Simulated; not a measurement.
Reactions of Cl2FH3Si2 (`F[SiH](Cl)[SiH2]Cl`).

Calculated with an electronic-structure code (gas phase, PBE0-D4/def2-TZVP geometries, no zero-point term in ΔE). CCSD(T)/CBS is the MP2 limit (def2-TZVPP, def2-QZVPP) plus CCSD(T) − MP2 in def2-TZVPP, frozen cores. This one scheme is used for every species, atoms too. DFT in def2-TZVPP. B3LYP here is the variant with VWN-RPA as its local correlation; programs differ in this. Open shells (•) are unrestricted, without spin–orbit coupling. Spin–orbit coupling would lower the free atoms: a little for Cl. For Ge outer-core shells are correlated without core-valence functions, so the limit isn't a true one: a few kJ/mol of doubt a bond, and 10 to 20 or more in all where bonds break to atoms. Scalar relativity is left out up to krypton. Each species was taken in one conformer, which may not be the lowest.

| reaction | CCSD(T)/CBS(def2) (eV) |
| --- | --- |
| `F[SiH](Cl)[SiH2]Cl` + `F[C](F)F`• → `F[SiH](Cl)[SiH]Cl`• + `FC(F)F` | ? |
| `F[SiH](Cl)[SiH2]Cl` → `Cl[SiH2]Cl` + `F[SiH]` | 2.06 |
| `F[SiH](Cl)[SiH2]Cl` → H• + `F[SiH](Cl)[SiH]Cl`• | 4.06 |
| `F[SiH](Cl)[SiH2]Cl` + H₂O → `O[SiH](F)[SiH2]Cl` + HCl | -0.05 |
| `F[SiH](Cl)[SiH2]Cl` + `CO[SiH2]C[SiH3]` → `CO[SiH2][SiH2]Cl` + `F[SiH](Cl)C[SiH3]` | ? |
| `F[SiH](Cl)[SiH2]Cl` + `C[O][Al]([OH])[Cl]` → `[OH][Al]([Cl])[SiH2]Cl` + `CO[SiH](F)Cl` | -0.11 |
| `F[SiH](Cl)[SiH2]Cl` + CH₄ → `C[SiH2][SiH](F)Cl` + HCl | 0.97 |
| `F[SiH](Cl)[SiH2]Cl` + `C[SiH2]Cl` → `Cl[SiH2]C[SiH2]Cl` + `F[SiH2]Cl` | -0.21 |
| `F[SiH](Cl)[SiH2]Cl` + `[SiH3][O][GeH2][Cl]` → `Cl[SiH2][GeH2][Cl]` + `F[SiH](Cl)O[SiH3]` | ? |
| `F[SiH](Cl)[SiH2]Cl` → Cl• + `F[SiH][SiH2]Cl`• | 4.96 |

(1) Fill in the missing values. (Estimate.)

Largest T1 diagnostic: 0.015, for `F[SiH]`.

Results:

(1) The calculation gave: `F[SiH](Cl)[SiH2]Cl` + `F[C](F)F`• → `F[SiH](Cl)[SiH]Cl`• + `FC(F)F`: -0.90 eV; `F[SiH](Cl)[SiH2]Cl` + `CO[SiH2]C[SiH3]` → `CO[SiH2][SiH2]Cl` + `F[SiH](Cl)C[SiH3]`: -0.12 eV; `F[SiH](Cl)[SiH2]Cl` + `[SiH3][O][GeH2][Cl]` → `Cl[SiH2][GeH2][Cl]` + `F[SiH](Cl)O[SiH3]`: -1.19 eV.

Wall-clock times of runs on species here (2 to 15 atoms): PBE0-D4/def2-TZVPP single point (24 runs), 0.2 to 13 s each on 2 to 4 threads, plus one NVIDIA H100 GPU for one of the runs; PBE0-D4/def2-TZVP vibrational analysis (19 runs), 0.8 s to 4.7 min each on 2 to 4 threads, plus one NVIDIA H100 GPU for one of the runs. They ran on various AMD EPYC, Arm Neoverse and Intel Xeon processors (where recorded). Some hosts and some GPUs were shared, and the program was a development build.
